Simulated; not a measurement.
AsFH4Sn (`[F][SnH2][AsH2]`). Charge 0, multiplicity 1. Sn: def2 effective core potential.

```csv
atom,x (Å),y (Å),z (Å)
F1,0.9312,0.2178,-2.2080
Sn2,0.4646,-0.5461,-0.4976
As3,-1.3471,1.0570,0.4321
H4,-0.1454,-2.0947,-0.8759
H5,1.9522,-0.5991,0.3366
H6,-0.2945,1.8479,1.1975
H7,-1.5608,0.1171,1.6154
```

Task: List the harmonic frequencies (cm⁻¹, unscaled) at PBE0-D4/def2-TZVP. (Best estimate.)

Result: Computed: 60, 110, 229, 343, 512, 566, 599, 626, 659, 694, 986, 1938, 1951, 2197, 2218.

Task: Is this a minimum?

Result: Yes, all 15 modes are real.

Task: Give the ideal-gas thermochemistry at 298.15 K and 1 bar (rigid rotor, harmonic oscillator; point group C1, symmetry number 1).

Result: Zero-point energy 81.9 kJ/mol; H(298) − E = 100.7 kJ/mol; entropy 348.3 J/(mol·K), of which translation 175.9, rotation 115.5, vibration 56.9; G(298) − E = -3.1 kJ/mol. Modes under 100 cm⁻¹ are hindered rotations or soft bends, so the harmonic entropy is rough.

Task: And at 400, 500, 600, 800 and 1000 K?

Result: 
| T (K) | H − E (kJ/mol) | S (J/mol/K) | G − E (kJ/mol) |
| --- | --- | --- | --- |
| 400 | 110.7 | 376.9 | -40.1 |
| 500 | 121.4 | 400.8 | -79.0 |
| 600 | 133.0 | 421.9 | -120.2 |
| 800 | 157.9 | 457.6 | -208.2 |
| 1000 | 184.5 | 487.3 | -302.8 |

Wall-clock times of runs on this molecule (7 atoms): PBE0-D4/def2-TZVP relaxation, 1.7 min; PBE0-D4/def2-TZVP vibrational analysis, 2.9 min. They ran on 2 threads of Intel Xeon Platinum 8259CL. The hosts were shared, so the times are rough. The program was a development build.
